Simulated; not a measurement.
The numbers below are computed, except where a source is named.
The nuclear charge of neutral francium is varied continuously with 87 electrons held in [Rn] 7s1. Code: a radial shooting solver on a logarithmic mesh with Libxc functionals. Model: scalar-relativistic Kohn-Sham, r2SCAN, spin-polarised, spherical densities, finite nucleus; open shells are filled with parallel spins first (spin-orbit coupling, left out, can overturn this in heavy ions); meta-GGA in the generalised Kohn-Sham scheme; Fermi nuclear charge, rms radius 5.6951 fm. By the Hellmann-Feynman theorem dE/dZ = E(electron-nucleus)/Z, the electronic potential at the nucleus (averaged over a nucleus of fixed radius). The scalar-relativistic energy here is not variational (the density holds large components alone), so the two differ by a part that grows with Z.

| Z | E (hartree) | E(electron-nucleus)/Z (hartree) | HOMO | e(HOMO) (eV) | <r> HOMO (bohr) |
|---|---|---|---|---|---|
| 86.8 | -24110.0221 | -697.348 | 7s | -1.523 | 5.939 |
| 86.9 | -24180.6017 | -698.649 | 7s | -1.968 | 5.698 |
| 87 | -24251.3150 | -699.950 | 7s | -2.434 | 5.494 |
| 87.1 | -24322.1622 | -701.253 | 7s | -2.922 | 5.316 |
| 87.2 | -24393.1434 | -702.556 | 7s | -3.428 | 5.159 |
| 87.3 | -24464.2586 | -703.861 | 7s | -3.952 | 5.018 |
| 87.4 | -24535.5080 | -705.166 | 7s | -4.493 | 4.891 |
| 87.5 | -24606.8917 | -706.473 | 7s | -5.051 | 4.776 |
| 87.6 | -24678.4098 | -707.780 | 7s | -5.624 | 4.670 |
| 87.7 | -24750.0625 | -709.089 | 7s | -6.212 | 4.571 |
| 87.8 | -24821.8498 | -710.399 | 7s | -6.814 | 4.480 |
| 87.9 | -24893.7720 | -711.710 | 7s | -7.431 | 4.395 |
| 88 | -24965.8291 | -713.023 | 7s | -8.061 | 4.316 |

The central difference of E at Z = 87 is -707.803 hartree, to compare with the third column; the second derivative is -13.4 hartree.

Cost: 13 timed runs behind this took 0.38 to 0.41 s of wall time each (median 0.39 s), on one thread (processor not recorded).
